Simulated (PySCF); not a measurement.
# Löwdin shares of the frontier orbitals

Compound: B(TeMe2)H3, C₂H₉BTe.
Z-matrix (Å and degrees, PBE0-D3(BJ)/def2-SVP geometry), rows numbered from 1:
```
B 
Te  1  2.2660
C   2  2.1397  1   98.83
C   2  2.1395  1   98.65  3   -95.90
H   3  1.0977  2  107.88  1   -42.29
H   3  1.0974  2  110.18  1  -164.16
H   3  1.0980  2  107.44  1    75.90
H   4  1.0977  2  107.87  1    42.51
H   4  1.0974  2  110.22  1   164.40
H   4  1.0979  2  107.42  1   -75.65
H   1  1.2211  2  102.51  3   -73.06
H   1  1.2213  2  102.35  3   168.24
H   1  1.2212  2  103.23  3    47.64
```

Computed with TDDFT wB97X-D/def2-SVPD, vertical, gas phase, core orbitals frozen in the response, def2 core potentials past Kr in PySCF. Spin–orbit coupling is left out.

Kohn–Sham orbitals with the atoms that hold most of them (Löwdin shares over 4%, at most four atoms; ? is withheld):

```csv
orbital,ε (eV),atoms
LUMO+2,1.39,"Te2 82%, B1 5%, C3 4%, C4 4%"
LUMO+1,1.22,"Te2 72%, C3 5%, C4 5%, H6 4%"
LUMO,0.75,?
HOMO,-8.94,"Te2 55%, B1 20%, H13 7%, C3 5%"
HOMO-1,-9.96,?
HOMO-2,-10.14,"B1 41%, H12 21%, H11 21%, Te2 5%"
HOMO-3,-11.17,"Te2 34%, B1 20%, H13 13%, C4 10%"
```

Q: Which atoms hold the LUMO, and with what shares?

A: Te2 (bonded to B and 2 C) 64%; C3 (bonded to Te and 3 H) 10%; C4 (bonded to Te and 3 H) 10%; B1 (bonded to Te and 3 H) 4%. By element: tellurium 64%, carbon 20%, boron 4%.

Q: Give the leading atoms of the HOMO-1.

A: B1 (bonded to Te and 3 H) 34%; H13 (bonded to B) 15%; Te2 (bonded to B and 2 C) 15%; H11 (bonded to B) 10%. By element: boron 34%, hydrogen 25% or more, tellurium 15%.

Q: The HOMO–LUMO gap is 9.69 eV. Where does the response calculation put the lowest singlet, and from which orbitals?

A: S1 is at 5.05 eV (f = 0.0099), 4.64 eV below the gap, made of HOMO→LUMO (90%). Without the coupling terms of the response equations the lowest excitation would equal the gap.

Q: One configuration dominates each of S1, S4 and S5. Which, and how do the shares of the two leading atoms of either orbital change from the occupied to the empty one?

A: 
- S1 (5.05 eV, f 0.0099), HOMO→LUMO (90%): Te2 55% → 64%, B1 20% → 4%, C3 5% → 10%
- S4 (6.63 eV, f 0.056), HOMO-1→LUMO (90%): B1 34% → 4%, H13 15% → at most 5%, Te2 15% → 64%, C3 at most 11% → 10%
- S5 (6.92 eV, f 0.081), HOMO-2→LUMO (78%): B1 41% → 4%, H12 21% → at most 5%, Te2 5% → 64%, C3 at most 6% → 10%

Cost: the TDDFT wB97X-D/def2-SVPD run behind this (13 atoms in its input) took 78 s of wall time on one thread (processor not recorded).
